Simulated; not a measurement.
Two members of one family (Series SnH3X), computed with an electronic-structure code in the gas phase; def2 core potentials for Sn, no spin–orbit coupling. Binding counts from free atoms in the multiplicity of their measured ground term, without zero-point energy. The structures are stationary points that may keep the symmetry of their start.

First: SnPhH3 (singlet, charge 0, r2SCAN-D4/def2-SVP geometry).

```xyz
15

Sn   -0.4995    2.5527    0.5912
C    -0.1017    0.4960    0.1065
C     1.0799    0.1334   -0.5625
C     1.3465   -1.2058   -0.8642
C     0.4352   -2.2016   -0.5016
C    -0.7446   -1.8533    0.1628
C    -1.0113   -0.5141    0.4644
H     1.8031    0.9005   -0.8597
H     2.2708   -1.4718   -1.3873
H     0.6436   -3.2485   -0.7379
H    -1.4631   -2.6288    0.4467
H    -1.9440   -0.2605    0.9807
H    -2.1914    2.8217    0.5485
H     0.2948    3.5558   -0.5492
H     0.0815    2.9243    2.1616
```

| level | HOMO (eV) | LUMO (eV) | gap (eV) | binding per atom (eV) |
| --- | --- | --- | --- | --- |
| PBE-D4/def2-SVP | -6.30 | -1.35 | 4.95 | 4.54 |
| PBE-D4/def2-TZVP | -6.37 | -1.48 | 4.88 | 4.49 |
| PBE-D4/def2-TZVPD | -6.39 | -1.53 | 4.87 | 4.49 |
| PBE0-D4/def2-TZVPD | -7.35 | -0.65 | 6.70 | 4.42 |
| BHLYP-D4/def2-TZVP | -8.09 | 0.42 | 8.51 | 4.24 |

Second: Sn(NMeEt)H3 (singlet, charge 0, r2SCAN-D4/def2-SVP geometry).

```xyz
16

Sn    0.4920   -1.9145   -0.8065
N    -0.5280   -0.4482    0.2073
C    -1.6374    0.1949   -0.4639
C     0.2077    0.4063    1.1221
C     1.0356    1.5263    0.4867
H    -2.3116    0.6617    0.2817
H    -1.3587    0.9938   -1.1882
H    -2.2360   -0.5489   -1.0166
H    -0.5200    0.8551    1.8302
H     0.8710   -0.2284    1.7384
H     1.5453    2.1272    1.2571
H     1.8089    1.1159   -0.1855
H     0.4077    2.2109   -0.1061
H     1.3716   -1.3458   -2.1794
H    -0.7119   -3.0187   -1.3228
H     1.5638   -2.5875    0.3457
```

**Question.** Estimate the same table for the second.

**Answer.** 
| level | HOMO (eV) | LUMO (eV) | gap (eV) | binding per atom (eV) |
| --- | --- | --- | --- | --- |
| PBE-D4/def2-SVP | -4.52 | -0.48 | 4.04 | 3.61 |
| PBE-D4/def2-TZVP | -4.68 | -0.78 | 3.91 | 3.59 |
| PBE-D4/def2-TZVPD | -4.72 | -0.85 | 3.87 | 3.59 |
| PBE0-D4/def2-TZVPD | -5.98 | -0.12 | 5.87 | 3.55 |
| BHLYP-D4/def2-TZVP | -7.20 | 0.72 | 7.92 | 3.47 |

Wall times with 15 to 16 atoms in the input: PBE-D4/def2-SVP single point (2 runs), 2.9 to 3.3 s each; BHLYP-D4/def2-TZVP single point (2 runs), 7.5 to 12 s each; PBE-D4/def2-TZVP single point (6 runs), 7 to 30 s each; PBE0-D4/def2-TZVP single point (2 runs), 8 to 14 s each; PBE-D4/def2-TZVPD single point (4 runs), 7.5 s to 2.3 min each; r2SCAN-D4/def2-SVP relaxation (2 runs), 20 to 22 s each; PBE0-D4/def2-TZVPD single point (3 runs), 12 to 69 s each. They ran on 4 threads of Intel Xeon at 2.5 GHz. Launch command: `dft run in.yaml --threads 4 --pin off --events-out ev --progress --plain --max-ram 4787MiB`. This isn't a like-for-like benchmark. The hosts were shared, and the program was a development build.
